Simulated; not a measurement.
Reactions of BFH4SSi, SMILES `B[SiH](F)S`.

Computed with an electronic-structure code on PBE0-D4/def2-TZVP structures; ΔE is electronic, products minus reactants. CCSD(T)/CBS is the MP2 limit (def2-TZVPP, def2-QZVPP) plus CCSD(T) − MP2 in def2-TZVPP, frozen cores. This one scheme is used for every species. def2 core potentials past Kr. For In outer-core shells are correlated without core-valence functions, which leaves a few kJ/mol of doubt a bond. Each species was taken in one conformer, which may not be the lowest. Close contacts that the SMILES don't draw, and that count in the energies: S···B 2.08 Å in `B[SiH](F)S`; S···B 2.09 Å in `B[SiH](F)[S][InH2]`; S···B 2.10 Å in `B[Si](C)(F)S`.

**Question.** Order these by ΔE at CCSD(T)/CBS, lowest first. (Best estimate.)
A. `B[SiH](F)S` + `[SH][InH2]` → `B[SiH](F)[S][InH2]` + H₂S
B. `B[SiH](F)S` + H₂O → `B[SiH](O)F` + H₂S
C. `B[SiH](F)S` + `C[O][In]([F])[SH]` → `B[SiH](F)OC` + `[F][In]([SH])[SH]`
D. `B[SiH](F)S` + `B[SiH](O)OC` → `CO[SiH](F)S` + `B[SiH](B)O`
E. `B[SiH](F)S` + `N=CCS` → `B[SiH](F)CC=N` + `SS`
F. `B[SiH](F)S` + `[OH][Al]1[CH2][NH]1` → `O[SiH](F)S` + `[BH2][Al]1[CH2][NH]1`
G. `B[SiH](F)S` + `CNCCN` → `BNCCN` + `C[SiH](F)S`
H. `B[SiH](F)S` + `C/N=C/NC` → `B[Si](C)(F)S` + `CNC=N`

**Answer.** G (-259.1 kJ/mol), C (-105.9 kJ/mol), H (-71.7 kJ/mol), A (-44.3 kJ/mol), B (-30.7 kJ/mol), D (+0.5 kJ/mol), F (+11.4 kJ/mol), E (+59.8 kJ/mol).

Largest T1 diagnostic: 0.016, for `C[O][In]([F])[SH]`.

Wall-clock times of runs on species here (3 to 15 atoms): PBE0-D4/def2-TZVPP single point (24 runs), 0.2 to 5.5 s each; PBE0-D4/def2-TZVP vibrational analysis (20 runs), 0.8 s to 3.6 min each. They ran on 2 to 4 threads of various AMD EPYC, Arm Neoverse and Intel Xeon processors (where recorded). Some hosts were shared with other jobs. The program was a development build.
